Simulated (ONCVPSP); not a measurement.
## Cutoff test, U, ONCV

```
Element                 : U (Z = 92)
Generator               : ONCVPSP 4.0.1
Type                    : optimised norm-conserving Vanderbilt (ONCV)
Functional              : PBE
Relativity              : scalar-relativistic
Frozen core             : [Xe] 4f14 5d10
Valence charge          : 14
Reference configuration : 5f3 6s2 6p6 6d1 7s2
Partial waves           : 6s+7s: rc 2.65 bohr, ncon 3, nbas 8, qcut 6 1/bohr, 3 projectors, debl 2.5 Ha; 6p: rc 2.35 bohr, ncon 3, nbas 6, qcut 6.9 1/bohr, 1 projector; 6d: rc 3.00 bohr, ncon 4, nbas 9, qcut 3.4 1/bohr, 2 projectors, debl 2 Ha; 5f: rc 1.50 bohr, ncon 4, nbas 9, qcut 12.1 1/bohr, local
Local potential         : the f channel
Core correction         : Teter function, fcfact 4.5, rcfact 1.3
```

**Question.** For each optimised wave give the share of its norm inside rc, the residual kinetic energy above qcut (Ha) and the cutoffs (Ha) for errors of 10, 1, 0.1 and 0.01 mHa per electron.

**Answer.**

```json
{"wave": "6s", "norm inside rc": "0.983", "residual KE": "8.1e-09", "10 mHa": "7.4", "1 mHa": "10.2", "0.1 mHa": "12.3", "0.01 mHa": "13.9"}
{"wave": "7s", "norm inside rc": "0.128", "residual KE": "5.4e-09", "10 mHa": "5.7", "1 mHa": "9.2", "0.1 mHa": "11.6", "0.01 mHa": "13.6"}
{"wave": "s projector 3", "norm inside rc": "0.157", "residual KE": "2.0e-07", "10 mHa": "9.8", "1 mHa": "12.8", "0.1 mHa": "14.8", "0.01 mHa": "16.1"}
{"wave": "6p", "norm inside rc": "0.826", "residual KE": "6.9e-08", "10 mHa": "9.4", "1 mHa": "13.1", "0.1 mHa": "15.9", "0.01 mHa": "18.1"}
{"wave": "6d", "norm inside rc": "0.505", "residual KE": "6.1e-05", "10 mHa": "3.3", "1 mHa": "4.6", "0.1 mHa": "5.6", "0.01 mHa": "11.3"}
{"wave": "d projector 2", "norm inside rc": "0.166", "residual KE": "1.0e-03", "10 mHa": "4.5", "1 mHa": "5.8", "0.1 mHa": "9.5", "0.01 mHa": "17.6"}
{"wave": "5f", "norm inside rc": "0.605", "residual KE": "1.6e-07", "10 mHa": "41.0", "1 mHa": "50.3", "0.1 mHa": "57.7", "0.01 mHa": "63.7"}
```

The occupied waves need 50 Ha and 58 Ha for 1 and 0.1 mHa. Note: ghosts flagged at negative energy: s at -201.9 eV, p at -126.6 eV; GHOST(+) flagged for d at 54.1 eV. A true bound ghost makes a file unfit for plane-wave use. 1 of 4 tests not solved or not reliable.

Time and hardware: the ONCVPSP run behind this took 9.6 s on one thread (processor not recorded). The command was `oncvpsp.x < U.dat > U.out`.
